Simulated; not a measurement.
`C[N]([SiH3])[ZnH]` + `[NH2][GeH3]` → `[SiH3][NH][GeH3]` + `C[NH][ZnH]` at 500 K and 1 bar (ligand exchange at the Si–N bond).

Gas-phase electronic energies from the program, PBE0-D4/def2-TZVP geometries. CCSD(T)/CBS adds triple-zeta CCSD(T) − MP2 to the extrapolated MP2 energy (def2 sets, frozen cores). For Ge outer-core shells are correlated without core-valence functions, which leaves a few kJ/mol of doubt a bond. Scalar relativity is left out up to krypton.

| species | CCSD(T)/CBS energy (Eh) | H − E (kJ/mol) | S (J/(mol·K)) |
| --- | --- | --- | --- |
| `C[N]([SiH3])[ZnH]` | -2164.42679 | 244.1 | 422.0 |
| `[NH2][GeH3]` | -2133.81884 | 158.0 | 315.9 |
| `[SiH3][NH][GeH3]` | -2424.11992 | 212.4 | 403.9 |
| `C[NH][ZnH]` | -1874.12279 | 190.1 | 349.9 |

H − E and S are ideal-gas, rigid-rotor, harmonic terms from PBE0-D4/def2-TZVP, for one conformer and one mirror image of each species. 1 Eh = 2625.50 kJ/mol, R = 8.31446 J/(mol·K).

Q: By hand: ΔE, ΔH, ΔS and ΔG.

A: ΔE = (-2424.11992) + (-1874.12279) − (-2164.42679) − (-2133.81884) = 0.00292 Eh = 7.7 kJ/mol. Δ(H − E) = 212.4 + 190.1 − 244.1 − 158.0 = 0.4, so ΔH = 8.1 kJ/mol. ΔS = 403.9 + 349.9 − 422.0 − 315.9 = 15.9 J/(mol·K). ΔG = 8.1 − 500 × (15.9)/1000 = 0.1 kJ/mol.

Q: By hand: the equilibrium constant, and the temperature at which ΔG would vanish if ΔH and ΔS stayed fixed.

A: log₁₀ K = −ΔG/(RT ln 10) = 0.0. ΔG = 0 at ΔH/ΔS = 509 K, though so small a ΔH makes that figure unsure.

TΔS isn't small against ΔH here. The sign of ΔG lies within the doubt. A doubt of 5 kJ/mol in ΔE shifts log₁₀ K by 0.5 here. Other conformers and mirror images would add mixing entropy, several J/(mol·K) or more a flexible species. Modes under 60 cm⁻¹, often nearly free rotors, make the harmonic entropy too high. These are equilibria of isolated gas molecules and say nothing of rates. Largest T1 diagnostic: 0.015 (customary marks: 0.02 for closed shells, 0.045 for open ones).

Wall times of runs on species here (7 to 11 atoms): PBE0-D4/def2-TZVP relaxation (4 runs), 9 to 37 s each; PBE0-D4/def2-TZVP vibrational analysis (4 runs), 38 s to 2.2 min each. They ran on 2 to 4 threads of Intel Xeon 6985P-C or Intel Xeon Platinum 8581C (where recorded). Some hosts were shared, so the times are rough. The program was a development build.
